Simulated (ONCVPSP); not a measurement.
## PBE ONCV dataset for zirconium, scalar-relativistic all-electron reference.

ONCVPSP 4.0.1 was run on this input:

```
# ATOM AND REFERENCE CONFIGURATION
# atsym  z   nc   nv     iexc    psfile
  Zr 40.00    8    2        4      upf
#
#   n    l    f
    1    0    2.00
    2    0    2.00
    2    1    6.00
    3    0    2.00
    3    1    6.00
    3    2   10.00
    4    0    2.00
    4    1    6.00
    4    2    2.00
    5    0    2.00
#
# PSEUDOPOTENTIAL AND OPTIMIZATION
# lmax
    2
#
#   l,   rc,      ep,       ncon, nbas, qcut
    0    3.00    0.00    5    9    2.80
    1    2.25    0.21    5    8    3.10
    2    2.25    0.00    3    7    5.70
#
# LOCAL POTENTIAL
# lloc, lpopt,  rc(5),   dvloc0
    4    5    1.90    4.00
#
# VANDERBILT-KLEINMAN-BYLANDER PROJECTORs
# l, nproj, debl
    0    2    0.70
    1    2    2.10
    2    2    3.10
#
# MODEL CORE CHARGE
# icmod, fcfact, rcfact
    0    0.00    0.00
#
# LOG DERIVATIVE ANALYSIS
# epsh1, epsh2, depsh
   -2.00    5.00    0.02
#
# OUTPUT GRID
# rlmax, drl
    6.00    0.01
#
# TEST CONFIGURATIONS
# ncnf
    4
# nvcnf
#   n    l    f
    2
    4    2    2.00
    5    0    1.00
#
    2
    4    2    2.00
    5    0    0.00
#
    2
    4    2    1.00
    5    0    0.00
#
    3
    4    2    1.00
    5    0    2.00
    5    1    1.00
#
```

Command:

```bash
oncvpsp.x < Zr.dat > Zr.out
```

The program printed (shortened: citation, most of the input echo, consistency checks and plot data are left out):

```
ONCVPSP  (Optimized Norm-Conservinng Vanderbilt PSeudopotential)
scalar-relativistic version 4.0.1

#   n    l    f        energy (Ha)
    1    0    2.00    -6.5506183E+02
    2    0    2.00    -9.0765108E+01
    2    1    6.00    -8.0938731E+01
    3    0    2.00    -1.4875042E+01
    3    1    6.00    -1.1673703E+01
    3    2   10.00    -6.4203814E+00
    4    0    2.00    -2.0030206E+00
    4    1    6.00    -1.1929449E+00
    4    2    2.00    -1.3226204E-01
    5    0    2.00    -1.6314901E-01

Reference configufation results
  iterations    22
  all-electron total energy (Ha)   -3.59853098D+03

Begin loop to  construct optimized pseudo wave functions
and semi-local pseudopoentials for all angular momenta

   Wellstate for l =  0  n =  6
     eigenvalue =   0.5369
     asymptotic potential =   1.0369
     half-point radius =  5.3140

Calculating optimized projector #   1

 for l=   0

    Fraction of norm inside rc  0.315726
    Optimizing pswf for qcut=   2.81 a_B^-1,  ecut=   3.93 Ha
    Residual kinetic energy error=  5.62D-05 Ha
 ERROR pspot:  first pseudo wave function has node,          program will stop
 ERROR pspot: try changing psp parameters for this l
```

The run stopped because the optimised pseudo-wave of the first projector has a node, so the radial equation cannot be inverted for a potential.

The run took about 0.52 s on one core of a shared server CPU.
